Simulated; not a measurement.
Values are calculated unless marked as measured or tabulated.
All-electron atom: Am LXXII in [Ar] 3d6.

Code: a radial shooting solver on a logarithmic mesh with Libxc functionals. Model: Dirac Kohn-Sham, relativistic LDA (MacDonald-Vosko exchange, VWN5 correlation), spin-unpolarised, spherical densities, finite nucleus; open shells fill j = l - 1/2 first; Fermi nuclear charge, rms radius 5.9048 fm.

Energy parts (hartree):
total: -25058.6667
kinetic: 32077.8816
electron-nucleus: -59991.1283
Hartree: 3071.4812
exchange-correlation: -216.9012

Orbitals (lengths in bohr, moments of r in powers of bohr; <r^-3> diverges for s and p1/2):
orbital  occ.  eigenvalue (hartree)  <r^-3>  <1/r>       <r^4>      <r^2>
1s1/2       2             -4758.024       -  129.0   1.683e-07  0.0002415
2s1/2       2             -1056.149       -  33.02  0.00002196   0.003504
2p1/2       2             -1029.006       -  32.97  0.00001237   0.002392
2p3/2       4             -865.0370   39730  23.69  0.00002428   0.003524
3s1/2       2             -396.7024       -  12.48   0.0006784    0.02128
3p1/2       2             -385.2969       -  12.39   0.0005589    0.01886
3p3/2       4             -343.6944   11040  9.892   0.0008773    0.02393
3d3/2       4             -327.2468    1999  9.761   0.0005177    0.01747
3d5/2       2             -318.5694    1515  9.272   0.0005880    0.01878

The highest occupied level is 3d5/2 at -8668.7 eV. For comparison, the ionisation energy in NIST's Atomic Spectra Database is 8770 eV (theoretical). In exact Kohn-Sham theory the highest level is minus the ionisation energy; the functional's error, spin-orbit coupling or QED terms that a run lacks, the filling of open shells and the uncertainty of a tabulated value can all part the two. The electron density at the nucleus is 7.667e+06 e/bohr^3. The density falls to 0.001 e/bohr^3 at r = 0.48 bohr. Summed over all electrons, <r^2> = 0.3099 bohr^2, which gives a Langevin (diamagnetic) susceptibility term of -0.245 x 10^-6 cm^3/mol.

Beside tabulated values, note that spin-unpolarised runs miss the spin-polarisation part of the exchange energy of open shells.

Cost: the run behind this took 0.07 s of wall time on one thread (processor not recorded).
